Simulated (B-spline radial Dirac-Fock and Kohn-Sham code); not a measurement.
# Relativistic shifts of the levels of Cm⁹⁰⁺

System: curium as Cm⁹⁰⁺, [He] 2s2 2p2.

Both columns are ΔSCF binding energies of the configuration average from an atomic code on a B-spline grid: non-relativistic Hartree-Fock with a point nucleus, and Dirac-Fock with a finite nucleus and the Coulomb interaction alone, averaged over the two j levels with weights 2j+1.

| shell | Hartree-Fock (eV) | Dirac-Fock (eV) | shift (eV) | shift (%) |
| --- | --- | --- | --- | --- |
| 1s | 121541.2 | 141238.1 | +19696.95 | +16.21 |
| 2s | 29176.0 | 35200.7 | +6024.69 | +20.65 |
| 2p | 28934.8 | 31394.3 | +2459.49 | +8.50 |

Relativity binds 1s, 2s, 2p more strongly, among those listed most of all 2s in relative terms.

Values without a named source are computed, but for edge energies of neutral atoms, which are taken from tables.
